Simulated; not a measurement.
Task: Species: Mc. Configuration: [Rn] 5f14 6d10 7s2 7p3 (a chosen configuration; the ground configuration is not known). Method: scalar-relativistic Kohn-Sham, LDA (Slater exchange, Perdew-Wang correlation), spin-polarised, spherical densities, finite nucleus; open shells are filled with parallel spins first (spin-orbit coupling, left out, can overturn this in heavy ions); Fermi nuclear charge, rms radius 6.1 fm (estimated from 0.836 A^(1/3) + 0.57 fm); computed with a radial shooting solver on a logarithmic mesh with Libxc functionals. Some entries of the table are withheld. Estimate them.

orbital,occ.,eigenvalue (Ry),<r^2> (bohr^2)
1s up,1,-15192.36,0.0001277
1s down,1,-15192.36,0.0001277
2s up,1,-3135.639,0.001849
2s down,1,-3135.638,0.001849
2p up,3,-2308.840,0.001989
2p down,3,-2308.839,0.001989
3s up,1,-846.3271,0.01211
3s down,1,-846.3261,0.01211
3p up,3,-626.6584,0.01491
3p down,3,-626.6574,0.01491
3d up,5,-500.6536,0.01282
3d down,5,-500.6527,0.01282
4s up,1,-245.3423,0.05404
4s down,1,-245.3410,0.05404
4p up,3,-174.3541,0.06984
4p down,3,-174.3528,0.06984
4d up,5,-126.5109,0.07545
4d down,5,-126.5095,0.07545
4f up,7,-83.08148,0.06768
4f down,7,-83.08022,0.06768
5s up,1,-65.71079,0.2059
5s down,1,-65.70862,0.2059
5p up,3,-41.83649,0.2809
5p down,3,-41.83421,0.2809
5d up,5,-24.20923,0.3579
5d down,5,-24.20640,0.3579
6s up,1,-12.99193,0.8251
6s down,1,-12.98635,0.8251
5f up,7,-8.22268,0.4976
5f down,7,-8.21898,0.4975
6p up,3,-6.32115,1.295
6p down,3,-6.31454,1.293
6d up,5,-1.60793,2.497
6d down,5,-1.58295,2.443
7s up,1,-1.39373,(1)
7s down,1,-1.32471,(2)
7p up,3,-0.36103,(3)
7p down,0,-0.25896,(4)

Result: 
(1) 7s up <r^2> (bohr^2): 4.796
(2) 7s down <r^2> (bohr^2): 4.669
(3) 7p up <r^2> (bohr^2): 11.96
(4) 7p down <r^2> (bohr^2): 12.88

Run time: the run behind this took 0.48 s on one thread of Arm Neoverse N1. The host was shared with other jobs.
